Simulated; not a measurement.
CH3FSi, SMILES `C[Si]F` (charge 0, multiplicity 1).

Z-matrix (Å, degrees):
```
C
H 1 1.0918
H 1 1.0960 2 108.95
H 1 1.0967 2 108.64 3 115.96
Si 1 1.8945 2 112.53 4 121.51
F 5 1.6276 1 98.40 2 178.17
```
Charge 0, multiplicity 1.

Give the natural occupations of the active orbitals, the CASSCF energy and the corrected energy for frozen-core SC-NEVPT2@CASSCF(6e,6o)/cc-pVTZ // B3LYP-D3(BJ)/def2-TZVP.


| Item | Result |
|---|---|
| natural occupations | 1.98, 1.98, 1.91, 0.09, 0.02, 0.02 |
| CASSCF energy | -428.1283 Ha |
| corrected energy | -428.5955 Ha |
